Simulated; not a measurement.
Results of a calculation; reference values are marked as such.
Ta+, 72 electrons, occupied as [Xe] 4f14 5d3 6s1 (the NIST ground configuration).

Level of theory: Dirac Kohn-Sham, PBE, spin-unpolarised, spherical densities, finite nucleus; open shells fill j = l - 1/2 first; Fermi nuclear charge, rms radius 5.3507 fm (a radial shooting solver on a logarithmic mesh with Libxc functionals).

Energy parts (Ry):
total: -31246.6623
kinetic: 35061.5149
electron-nucleus: -77884.0984
Hartree: 12210.2113
exchange-correlation: -634.2901

Orbitals (lengths in bohr, moments of r in powers of bohr; r(90%) holds 90 % of the orbital's charge):
orbital  occ.  eigenvalue (Ry)  r(90%)  small-component weight
1s1/2       2        -4943.588  0.0340                7.56e-02
2s1/2       2        -849.2489   0.122                1.71e-02
2p1/2       2        -811.7959   0.108                1.72e-02
2p3/2       4        -718.4426   0.118                1.55e-02
3s1/2       2        -194.9226   0.300                5.61e-03
3p1/2       2        -178.2418   0.292                5.55e-03
3p3/2       4        -158.1446   0.312                5.09e-03
3d3/2       4        -129.9259   0.285                4.97e-03
3d5/2       6        -125.5483   0.291                4.84e-03
4s1/2       2        -40.13493   0.659                1.84e-03
4p1/2       2        -33.25175   0.676                1.75e-03
4p3/2       4        -28.62458   0.724                1.57e-03
4d3/2       4        -17.30270   0.775                1.38e-03
4d5/2       6        -16.45260   0.792                1.33e-03
4f5/2       6         -2.39053    1.06                9.12e-04
4f7/2       8         -2.24491    1.08                8.91e-04
5s1/2       2         -5.85191    1.59                3.97e-04
5p1/2       2         -3.86181    1.79                3.22e-04
5p3/2       4         -3.22109    1.95                2.74e-04
5d3/2       3         -0.78331    3.30                1.14e-04
5d5/2       0         -0.73706    3.43                1.06e-04
6s1/2       1         -0.84591    4.51                5.18e-05

The highest occupied level is 5d3/2 at -10.657 eV. Summed over all electrons, <r^2> = 53.82 bohr^2, which gives a Langevin (diamagnetic) susceptibility term of -42.6 x 10^-6 cm^3/mol. The density falls to 0.001 e/bohr^3 at r = 4.37 bohr. For comparison, the ionisation energy in NIST's Atomic Spectra Database is 16.2 eV (semi-empirical). In exact Kohn-Sham theory the highest level is minus the ionisation energy, but local and semilocal functionals leave it too shallow, through self-interaction and a potential that decays too fast; potentials with the right tail come closer. The electron density at the nucleus is 1.313e+06 e/bohr^3.

Beside tabulated values, note that spin-unpolarised runs miss the spin-polarisation part of the exchange energy of open shells.

The calculation behind this needed 0.19 s of wall time on one thread (processor not recorded).
